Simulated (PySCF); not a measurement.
Isomers of CH3B2N. Gas-phase values, no solvent. One relaxed conformer stands for each flexible species; it need not be the lowest. Strings in code marks are SMILES.

The HOMO from two functionals at the same geometries (PBE0-D3(BJ)/def2-TZVP), both in PySCF: PBE-D3(BJ)/def2-TZVP and ωB97X-D3(BJ)/def2-TZVP. 

| species | PBE-D3(BJ)/def2-TZVP (eV) |
|---|---|
| `BBC#N` | -7.72 |
| `B=BN=C` | -4.58 |
| `B=C=BN` | -5.43 |
| `C=BN=B` | -4.93 |
| `[H]/B=C/N=B` | -5.04 |
| `NB1B=C1` | -5.98 |

**Question.** What does ωB97X-D3(BJ)/def2-TZVP give for each?

**Answer.** 
- `BBC#N`: -11.53
- `B=BN=C`: -7.30
- `B=C=BN`: -8.69
- `C=BN=B`: -8.10
- `[H]/B=C/N=B`: -8.15
- `NB1B=C1`: -9.46
Over these rows, drawn at random from the members with no instability flagged (it was tested for open shells, ions and some series alone), PBE minus ωB97X-D3(BJ): mean +3.26 eV, from +2.72 eV to +3.81 eV.
